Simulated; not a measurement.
Problem. Coulomb parameter of the 6d shell of neutral lawrencium in the model configuration [Rn] 5f14 6d1 7s1 7p1, as a second difference U = [E(n + 0.25) + E(n - 0.25) - 2 E(n)] / (0.25)^2 with all orbitals relaxed. "Bare": the charge of the atom changes with n. "Screened": the 7s shell takes up the change at fixed total charge, which measures U(6d,6d) + U(7s,7s) - 2 U(6d,7s). Method: Dirac Kohn-Sham, PBE, spin-unpolarised, spherical densities, finite nucleus; open shells are shared between the two j in proportion to 2j + 1; Fermi nuclear charge, rms radius 5.95 fm (estimated from 0.836 A^(1/3) + 0.57 fm); computed with a radial shooting solver on a logarithmic mesh with Libxc functionals. Estimate both.

Solution. U(bare) = 5.648 eV, U(screened by 7s) = 0.088 eV. The step up makes a negative ion, whose loosely bound charge lowers the bare value.

Timing: 5 timed runs behind this took 0.19 to 0.2 s of wall time each (median 0.19 s), on one thread (processor not recorded).
